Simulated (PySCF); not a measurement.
Here is a job for PySCF.
```python
from pyscf import gto, scf, dft

mol = gto.Mole()
mol.atom = '''
    C    -0.93387820   -0.06541199    0.01318371
    O    -0.95258739   -1.26170140    0.00490787
    O    -0.02803634    0.83430160    0.00637219
    C     1.38446796    0.45047108   -0.01701847
    H     1.94352282    1.38117052   -0.01853930
    H     1.61200272   -0.14253780    0.86761719
    H     1.58592576   -0.12978890   -0.91630983
'''
mol.basis = 'sto-3g'
mol.spin = 1
mol.verbose = 3
mol.build()

mf = dft.UKS(mol)
mf.xc = 'r2scan'
mf.kernel()
```

Problem. Predict the Mulliken (on the basis functions themselves) charges in atom order from PySCF with R2SCAN/STO-3G.

Solution. C1 0.17, O2 -0.19, O3 -0.16, C4 -0.14, H5 0.11, H6 0.10, H7 0.10

Problem. Estimate the dipole moment that R2SCAN/STO-3G returns for this input.

Solution. 2.31 D

Problem. Estimate the <S^2> that R2SCAN/STO-3G returns for this input.

Solution. 0.752

Problem. Give the nuclear repulsion energy at the level R2SCAN/STO-3G.

Solution. 113.1216 Eh

These values belong to the state on which the SCF converged, which isn't shown to be the lowest.
